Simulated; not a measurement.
`C[C](O)([AlH2])[SiH3]` + `NCN` → `NC[NH][AlH2]` + `CC(O)[SiH3]`  (ligand exchange at the Al–C bond)

Gas-phase electronic energies from the program, PBE0-D4/def2-TZVP geometries. CCSD(T)/CBS is the MP2 limit (def2-TZVPP, def2-QZVPP) plus CCSD(T) − MP2 in def2-TZVPP, frozen cores. Functionals use def2-TZVPP. One conformer a species, not always the lowest.

| level | ΔE (kcal/mol) |
| --- | --- |
| r2SCAN-D4 | -28.4 |
| SCS-MP2/def2-TZVPP | -30.3 |
| CCSD(T)/def2-TZVPP | -29.2 |
| SCS-MP2/def2-QZVPP | -30.1 |

Question: What does CCSD(T)/CBS give? (Best estimate.)

Answer: The calculation gave: -28.8 kcal/mol. The listed levels differ from it by 0.4, -1.5, -0.4, -1.3 kcal/mol.

Largest T1 diagnostic among the species: 0.012.

At CCSD(T), def2-SVP lies −1.0 kcal/mol from the extrapolated value and def2-TZVPP −0.4 kcal/mol. In def2-TZVPP, CCSD(T) changes the Hartree–Fock value by +3.6 kcal/mol (the triples alone add +0.7 kcal/mol) and MP2 changes it by +3.2 kcal/mol. The D4 term adds +1.3 kcal/mol with B3LYP and +0.7 kcal/mol with PBE0; it sums over pairs of atoms, weighted by their polarisabilities, and B3LYP, whose exchange is more repulsive, gets the larger term.

B3LYP here is the variant with VWN-RPA as its local correlation; programs differ in this.

CCSD(T)/CBS has its own doubt, a few kJ/mol and more with outer-core shells, so smaller differences from it don't rank the levels.

Wall-clock times of runs on species here (9 to 14 atoms): PBE0-D4/def2-TZVPP single point (4 runs), 1.9 to 4.1 s each; r2SCAN-D4/def2-TZVPP single point (4 runs), 3.6 to 7 s each; MP2/def2-QZVPP single point (4 runs), 14 to 30 s each; CCSD(T)/def2-TZVPP single point (4 runs), 33 s to 11 min each. They ran on 2 to 4 threads of various Arm Neoverse and Intel Xeon processors. The hosts were shared, and the program was a development build.
